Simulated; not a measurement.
Reactions of C2H6AlClSi (`C=[CH][AlH][SiH2]Cl`).

Calculated with an electronic-structure code (gas phase, PBE0-D4/def2-TZVP geometries, no zero-point term in ΔE). CCSD(T)/CBS adds triple-zeta CCSD(T) − MP2 to the extrapolated MP2 energy (def2 sets, frozen cores). This one scheme is used for every species. For Ge outer-core shells are correlated without core-valence functions, which leaves a few kJ/mol of doubt a bond. Scalar relativity is left out up to krypton. One conformer a species, not always the lowest.

Question: Order these by ΔE at CCSD(T)/CBS, lowest first. (Estimate.)
A. `C=[CH][AlH][SiH2]Cl` + H–F → `C=CF` + `[AlH2][SiH2]Cl`
B. `C=[CH][AlH][SiH2]Cl` + `[NH2][GeH3]` → `Cl[SiH2][NH][GeH3]` + `C=[CH][AlH2]`
C. `C=[CH][AlH][SiH2]Cl` + `N[SiH2]F` → `F[SiH2]N[SiH2]Cl` + `C=[CH][AlH2]`
D. `C=[CH][AlH][SiH2]Cl` + `COCO` → `C=COCOC` + `[AlH2][SiH2]Cl`
E. `C=[CH][AlH][SiH2]Cl` + `C=N` → `C=N[SiH2]Cl` + `C=[CH][AlH2]`

Answer: B (-73.1 kJ/mol), C (-62.4 kJ/mol), E (-45.8 kJ/mol), D (+69.6 kJ/mol), A (+92.0 kJ/mol).

Largest T1 diagnostic: 0.012, for `C=COCOC`.

Wall-clock times of runs on species here: PBE0-D4/def2-TZVP vibrational analysis (10 runs), 1.2 s to 2.3 min each. They ran on 2 to 4 threads of Arm Neoverse V1 (where recorded). Some shared hosts; development build.
